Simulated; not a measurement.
Computed with an electronic-structure code.

C5H13InO, SMILES `C[O][In]([CH3])[CH](C)C` at its PBE0-D4/def2-TZVP geometry, where that method's forces vanish. Total charge 0; spin multiplicity 1. In takes the def2 core potential.

```tsv
atom	x (Å)	y (Å)	z (Å)
C1	0.096	-0.507	2.891
O2	-0.277	-0.022	1.641
In3	0.621	-0.494	-0.097
C4	2.246	-1.860	0.214
C5	-0.488	0.627	-1.578
C6	-0.360	2.116	-1.283
C7	-1.945	0.184	-1.560
H8	0.373	0.317	3.564
H9	-0.737	-1.046	3.366
H10	0.952	-1.200	2.865
H11	2.726	-2.132	-0.725
H12	2.983	-1.397	0.873
H13	1.870	-2.762	0.701
H14	-0.055	0.413	-2.559
H15	-0.961	2.700	-1.993
H16	-0.720	2.356	-0.279
H17	0.670	2.474	-1.362
H18	-2.390	0.317	-0.571
H19	-2.069	-0.865	-1.842
H20	-2.535	0.782	-2.267
```

(1) For each bond, give half the difference of the two atoms' forces along it (eV/Å; positive pushes the atoms apart) under PBE-D4, r2SCAN-D4, B3LYP-D4, ωB97M-V in def2-TZVPP. (Estimate.)

## Answers

(1) The calculation gave: 
```tsv
bond	length (Å)	PBE-D4	r2SCAN-D4	B3LYP-D4	ωB97M-V
C1–O2	1.392	0.29	0.28	0.26	0.34
C1–H9	1.099	0.09	-0.05	-0.10	-0.13
C1–H10	1.102	0.05	-0.06	-0.09	-0.10
O2–In3	2.012	0.25	0.03	0.12	-0.10
In3–C5	2.163	0.02	0.01	0.05	-0.14
C4–H11	1.089	0.10	-0.02	-0.08	-0.05
C4–H12	1.091	0.08	-0.04	-0.09	-0.03
C5–C7	1.523	-0.03	0.08	0.14	0.22
C5–H14	1.094	0.11	-0.04	-0.15	-0.13
C6–H15	1.098	0.13	-0.01	-0.06	-0.10
C6–H16	1.093	0.11	-0.04	-0.07	-0.07
C7–H18	1.093	0.11	-0.04	-0.07	-0.07
C7–H19	1.094	0.09	-0.04	-0.07	-0.07
C7–H20	1.098	0.13	-0.01	-0.06	-0.11
```

B3LYP here is the variant with VWN-RPA as its local correlation; programs differ in this.

Wall-clock times of runs on this molecule (20 atoms): PBE0-D4/def2-TZVPP single point, 3 s; PBE-D4/def2-TZVPP single point, 3.7 s; B97M-V/def2-TZVPP single point, 5.5 s; r2SCAN-D4/def2-TZVPP single point, 8 s; wB97M-V/def2-TZVPP single point, 11 s; PBE0-D4/def2-TZVP relaxation, 45 s. They ran on one NVIDIA H100 GPU, with 2 threads of AMD EPYC 7R13. The hosts and some GPUs were shared, and the program was a development build.
